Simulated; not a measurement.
Minus the highest occupied eigenvalue (eV) across the periodic table, ions of charge +4 in their NIST ground configurations, period by period with the f blocks last; some elements are not shown. Calculated with a radial shooting solver on a logarithmic mesh with Libxc functionals: Dirac Kohn-Sham, LDA (Slater exchange, Perdew-Wang correlation), spin-unpolarised, spherical densities, finite nucleus; open shells fill j = l - 1/2 first; Fermi nuclear charge, rms radius of each element as measured or else 0.836 A^(1/3) + 0.57 fm.

C 354.80  N 87.221  O 102.26  F 99.408  Ne 109.32
Mg 128.72  Al 138.52  Si 148.35  P 58.672  S 66.055  Cl 59.812  Ar 65.757
K 71.358  Ca 77.256  Sc 83.187  Ti 89.163  V 55.505  Cr 58.330  Mn 61.068  Fe 63.730  Co 66.102  Ni 68.613  Cu 71.067  Zn 73.470  Ga 75.826  Ge 78.138  As 57.435  Se 62.183  Br 53.165  Kr 57.282
Rb 60.279  Sr 64.273  Zr 72.289  Nb 43.726  Mo 46.634  Tc 49.463  Ru 52.234  Rh 54.464  Pd 57.118  Ag 59.738  Cd 62.332  In 64.901  Sn 67.452  Sb 50.297  Te 53.755  I 46.105  Xe 49.240
Cs 50.325  Ba 53.294  Lu 57.102  Hf 57.430  Ta 41.925  W 44.300  Re 46.642  Os 48.959  Ir 49.809  Pt 52.041  Au 54.254  Hg 56.451  Tl 58.634  Pb 60.806  Bi 51.390  Po 54.299  At 45.620  Rn 48.349
Fr 45.588  Ra 48.076  Lr 53.646  Rf 54.707  Db 39.407  Sg 41.482  Bh 43.523  Hs 45.537
La 56.252  Ce 59.207  Pr 49.120  Nd 50.331  Pm 51.426  Sm 52.421  Eu 53.326  Gd 54.150  Tb 54.049  Dy 54.704  Ho 55.295  Er 55.826  Tm 56.303  Yb 56.727
Ac 50.534  Th 52.974  Pa 38.434  U 40.233  Np 41.931  Pu 43.546  Am 45.087  Cm 46.563  Bk 46.414  Cf 47.734  Es 49.005  Fm 50.228  Md 51.408  No 52.546

Time and hardware: 101 timed runs behind this took 0.03 to 4.9 s of wall time each (median 0.18 s), on one thread (processor not recorded).
